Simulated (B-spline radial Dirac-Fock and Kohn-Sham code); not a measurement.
## Elastic scattering of 1.72 keV electrons by atomic radium

These are calculated numbers from a radial finite-basis atomic code; the model is relativistic (Dirac) partial waves in the static field of the Dirac-Fock atom with Furness-McCarthy exchange, without polarisation or absorption potentials.

```
θ (°)  dσ/dΩ (Å²/sr)  Sherman function
    5           26.7             0.000
   10           4.42             0.000
   15           1.35             0.004
   20          0.600             0.011
   25          0.326             0.013
   30          0.200             0.001
   35          0.129            -0.025
   40         0.0877            -0.055
   45         0.0635            -0.071
   50         0.0499            -0.051
   55         0.0424             0.004
   60         0.0378             0.073
   65         0.0336             0.133
   70         0.0285             0.174
   75         0.0221             0.189
   80         0.0151             0.161
   85        0.00935             0.026
   90        0.00664            -0.274
   95        0.00821            -0.397
  100         0.0140            -0.269
  105         0.0224            -0.147
  110         0.0305            -0.067
  115         0.0353            -0.010
  120         0.0343             0.035
  125         0.0272             0.082
  130         0.0161             0.146
  135        0.00525             0.277
  140       0.000493            -0.651
  145        0.00729            -0.362
  150         0.0291            -0.171
  155         0.0660            -0.104
  160          0.114            -0.068
  165          0.166            -0.044
  170          0.213            -0.027
  175          0.245            -0.013
```

The total elastic cross section is 3.41 Å², the first transport cross section 0.463 Å² and the second, weighted with (3/2) sin²θ, 0.440 Å². The mean deflection is ⟨1 − cos θ⟩ = 0.136, and 5.9 % of the collisions scatter beyond 90°.

On this grid of angles the cross section has minima near 90°, 140°, from interference among the few low partial waves with large phase shifts.
